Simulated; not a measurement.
The numbers below are computed, except where a source is named.
Exchange energies: the exact (Fock) value of the Kohn-Sham orbitals and density-functional approximations, as 100 (|E| - |E exact|)/|E exact|, negative where the magnitude is too small. Species: Bk4+ [Rn] 5f7; Be2+ [He]; Mn [Ar] 3d5 4s2; Ti11+ [Ne] 3s1. Level of theory: non-relativistic Kohn-Sham, r2SCAN, spin-polarised, spherical densities, point nucleus; meta-GGA in the generalised Kohn-Sham scheme (a radial shooting solver on a logarithmic mesh with Libxc functionals). Every spin shell is full or empty, so the densities are truly spherical. Functionals are evaluated on that one density, not self-consistently.

functional           Bk4+      Be2+        Mn     Ti11+
exact (hartree)  -469.316  -2.27270  -50.9188  -34.0005
LDA                 -3.52    -14.03     -6.45     -8.15
B88                 +0.03     -0.46     +0.21     -0.15
PBEsol              -1.69     -6.00     -2.79     -3.65
SOGGA               -1.69     -6.22     -2.81     -3.71
B86b                -0.04     -0.69     +0.27     -0.11
G96                 +0.45     -0.07     +0.38     +0.02
EV93                -0.58     +4.26     +0.68     +1.07
TPSS                -0.49     +0.21     +0.24     +0.07
revTPSS             -0.91     +0.18     -0.50     -0.63
SCAN                -0.01     +0.23     +0.39     +0.22
MS2                 -0.69     +0.30     -0.03     -0.06
Tao-Mo              -0.85     +0.31     -0.26     -0.35
MVS                 +0.03     +0.25     +0.03     -0.34

Timing: 4 timed runs behind this took 0.12 to 0.45 s of wall time each, on one thread (processor not recorded).
